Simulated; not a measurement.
C$_{2}$H$_{7}$B$_{2}$FO. Charge 0, multiplicity 1. The bonds changed during the relaxation, so this is another structure than the one it started from.

```xyz
13

B     0.6182   -0.6124    1.0237
C    -0.2238    0.7570    0.6629
B     0.8522    1.4177   -0.1060
F    -0.9817    1.2871    1.6265
O    -0.7848   -0.5300    0.3110
C    -0.9714   -0.8598   -1.0743
H     0.4980   -0.9326    2.1640
H     1.4765   -1.0422    0.3171
H     1.3411    2.3831    0.3942
H     1.2541    0.9744   -1.1344
H    -1.7400   -0.2003   -1.4744
H    -1.3013   -1.8969   -1.0899
H    -0.0373   -0.7450   -1.6203
```

What are the harmonic wavenumbers in cm⁻¹ at PBE0-D4/def2-TZVP (finite differences of forces, unscaled)? (Best estimate.)

Computed: 132, 186, 228, 286, 362, 403, 440, 514, 612, 683, 747, 827, 848, 876, 938, 988, 1041, 1114, 1180, 1187, 1194, 1203, 1446, 1464, 1476, 1489, 2597, 2620, 2699, 2710, 3080, 3183, 3184.

Is this a minimum?

Yes, all 33 modes are real.

Give the ideal-gas thermochemistry at 298.15 K and 1 bar (rigid rotor, harmonic oscillator; point group C1, symmetry number 1).

Zero-point energy 250.8 kJ/mol; H(298) − E = 271.7 kJ/mol; entropy 334.2 J/(mol·K), of which translation 164.7, rotation 110.1, vibration 59.4; G(298) − E = 172.0 kJ/mol.

And at 400, 500, 600, 800 and 1000 K?


```json
{"T (K)": "400", "H − E (kJ/mol)": "285.0", "S (J/mol/K)": "372.6", "G − E (kJ/mol)": "136.0"}
{"T (K)": "500", "H − E (kJ/mol)": "300.8", "S (J/mol/K)": "407.7", "G − E (kJ/mol)": "97.0"}
{"T (K)": "600", "H − E (kJ/mol)": "318.7", "S (J/mol/K)": "440.3", "G − E (kJ/mol)": "54.5"}
{"T (K)": "800", "H − E (kJ/mol)": "359.4", "S (J/mol/K)": "498.7", "G − E (kJ/mol)": "-39.5"}
{"T (K)": "1000", "H − E (kJ/mol)": "405.0", "S (J/mol/K)": "549.4", "G − E (kJ/mol)": "-144.4"}
```

Wall-clock times of runs on this molecule (13 atoms): PBE0-D4/def2-TZVP relaxation, 42 s; PBE0-D4/def2-TZVP vibrational analysis, 3.8 min. They ran on 4 threads of Arm Neoverse V1. The hosts were shared, so the times are rough. The program was a development build.
